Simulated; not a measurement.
Ionisation ladder of thulium, from Tm66+ to Tm68+. Each ion is in the ground configuration listed by NIST, and IE = E(next ion) - E(this ion), with E = 0 for the bare nucleus. All-electron calculation, scalar-relativistic Kohn-Sham, PBE, spin-polarised, spherical densities, finite nucleus; open shells are filled with parallel spins first (spin-orbit coupling, left out, can overturn this in heavy ions); Fermi nuclear charge, rms radius 5.2256 fm. Program: a radial shooting solver on a logarithmic mesh with Libxc functionals.

species  configuration  E (hartree)  IE, Delta-SCF (eV)  -e(HOMO) (eV)   HOMO  IE, NIST (eV)    kind  error (eV)
Tm66+         [He] 2s1   -5678.1922             16850.6        16731.8  2s up        16814.3  theory       +36.2
Tm67+             [He]   -5058.9451               68181          67709     1s        67965.3  theory      +215.6
Tm68+              1s1   -2553.3454               69480          69003  1s up        69387.5  theory       +92.6

Reference values: NIST Atomic Spectra Database (exp. = measured, semi-emp. = semi-empirical, theory = theoretical value adopted there). The ionisation energy per charge of the ion left behind rises most, in proportion, at Tm67+ ([He]), from 251.50 to 1002.7 eV.

Timing: 3 timed runs behind this took 0.03 to 0.05 s of wall time each, on one thread (processor not recorded).
